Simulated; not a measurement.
Reactions of CH$_{9}$AlBNSi (`N[SiH2]B[CH2][AlH2]`).

Calculated with an electronic-structure code (gas phase, PBE0-D4/def2-TZVP geometries, no zero-point term in ΔE). CCSD(T)/CBS adds triple-zeta CCSD(T) − MP2 to the extrapolated MP2 energy (def2 sets, frozen cores). This one scheme is used for every species. Functionals use def2-TZVPP. For Ge outer-core shells are correlated without core-valence functions, which leaves a few kJ/mol of doubt a bond. Scalar relativity is left out up to krypton. One conformer a species, not always the lowest. Close contacts that the SMILES don't draw, and that count in the energies: H···Al 1.86 Å in `N[SiH2]B[CH2][AlH2]`.

| reaction | B2PLYP (kJ/mol) | r2SCAN-D4 (kJ/mol) | HF/CBS(def2) (kJ/mol) | CCSD(T)/CBS(def2) (kJ/mol) |
| --- | --- | --- | --- | --- |
| `N[SiH2]B[CH2][AlH2]` + dimethylamine → `CN(C)[CH2][AlH2]` + `B[SiH2]N` | 150 | 174 | 109 | 156 |
| `N[SiH2]B[CH2][AlH2]` + `[SiH3]Cl` → `N[SiH2][SiH2]Cl` + `B[CH2][AlH2]` | 9 | 26 | -21 | 17 |
| `N[SiH2]B[CH2][AlH2]` + CH₃OH → `CO[SiH2]N` + `B[CH2][AlH2]` | -112 | -85 | -159 | -98 |
| `N[SiH2]B[CH2][AlH2]` + `[OH][GeH3]` → `N[SiH2][O][GeH3]` + `B[CH2][AlH2]` | -124 | -96 | -178 | -112 |
| `N[SiH2]B[CH2][AlH2]` + `O[SiH2][SiH3]` → `N[SiH2][SiH2][SiH3]` + `OB[CH2][AlH2]` | -54 | -39 | -78 | -44 |
| `N[SiH2]B[CH2][AlH2]` + silanol → `[AlH2][O][SiH3]` + `CB[SiH2]N` | -108 | -80 | -164 | -92 |

Largest T1 diagnostic: 0.013, for `N[SiH2]B[CH2][AlH2]`.

Wall-clock times of runs on species here (5 to 15 atoms): PBE0-D4/def2-TZVPP single point (17 runs), 0.4 to 5.5 s each; PBE0-D4/def2-TZVP vibrational analysis (13 runs), 11 s to 5.3 min each. They ran on 2 to 4 threads of various AMD EPYC, Arm Neoverse and Intel Xeon processors (where recorded). Some hosts were shared, and the program was a development build.
